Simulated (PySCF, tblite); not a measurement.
Isomers of C5H7NO3S. Level: GFN2-xTB in tblite, geometry and Hessian alike; calculated harmonic values, unscaled, isolated species. Against measured fundamentals such values can be off by several per cent, at times by over 20. One conformer each.

Electronic energies: PBE0/pcSseg-1 single points on the GFN2-xTB geometries (PySCF, gas phase).

```tsv
SMILES	electronic energy, lowest = 0 (kcal/mol)
C=NC1=CCS(=O)(=O)OC1	0.0
C=NC1=CCOS(=O)(=O)C1	0.5
C=NC1=CCS(=O)(=O)CO1	4.3
C=NC1=COCS(=O)(=O)C1	11.1
```

Q: How do GFN2-xTB zero-point energies change the relative energies?

A: 
| SMILES | ZPE (kcal/mol) | of it from modes above 1550 cm⁻¹ | electronic (kcal/mol) | with ZPE, lowest = 0 (kcal/mol) | lowest mode (cm⁻¹) | rings |
| --- | --- | --- | --- | --- | --- | --- |
| C=NC1=CCS(=O)(=O)OC1 | 75.2 | 34.8 | 0.0 | 0.0 | 44 | 1 |
| C=NC1=CCOS(=O)(=O)C1 | 75.2 | 34.8 | 0.5 | 0.5 | 46 | 1 |
| C=NC1=CCS(=O)(=O)CO1 | 74.5 | 34.9 | 4.3 | 3.6 | 40 | 1 |
| C=NC1=COCS(=O)(=O)C1 | 74.7 | 34.9 | 11.1 | 10.5 | 43 | 1 |

The zero-point energies span 0.7 kcal/mol, from `C=NC1=CCS(=O)(=O)CO1` to `C=NC1=CCS(=O)(=O)OC1`. The order is unchanged.

Q: And how do the electronic energies of GFN2-xTB itself compare?

A: `C=NC1=CCS(=O)(=O)OC1` 0.0; `C=NC1=CCOS(=O)(=O)C1` 0.0; `C=NC1=CCS(=O)(=O)CO1` 20.4; `C=NC1=COCS(=O)(=O)C1` 23.1 kcal/mol, lowest = 0. Against the energies above, taken from the same isomer `C=NC1=CCS(=O)(=O)OC1`, the largest difference is 16.1 kcal/mol.

Q: What do entropy and thermal enthalpy add at 298.15 K and 1 bar (rigid rotor, harmonic oscillator, one conformer each)?

A: 
```json
{"SMILES": "C=NC1=CCS(=O)(=O)OC1", "point group": "C1", "symmetry number": "1", "S (cal/(mol K))": "96.1", "H − H(0) (kcal/mol)": "6.62", "ZPE + H − H(0) − TS (kcal/mol)": "53.2"}
{"SMILES": "C=NC1=CCOS(=O)(=O)C1", "point group": "C1", "symmetry number": "1", "S (cal/(mol K))": "96.3", "H − H(0) (kcal/mol)": "6.65", "ZPE + H − H(0) − TS (kcal/mol)": "53.1"}
{"SMILES": "C=NC1=CCS(=O)(=O)CO1", "point group": "C1", "symmetry number": "1", "S (cal/(mol K))": "98.1", "H − H(0) (kcal/mol)": "6.83", "ZPE + H − H(0) − TS (kcal/mol)": "52.1"}
{"SMILES": "C=NC1=COCS(=O)(=O)C1", "point group": "C1", "symmetry number": "1", "S (cal/(mol K))": "97.6", "H − H(0) (kcal/mol)": "6.80", "ZPE + H − H(0) − TS (kcal/mol)": "52.4"}
```

Wall-clock times with 17 atoms in the input: PBE0/pcSseg-1 NMR shielding in PySCF (4 runs), 39 to 53 s each. They ran on one thread of Intel Xeon Platinum 8375C. The hosts were shared with other jobs, which can slow a run.
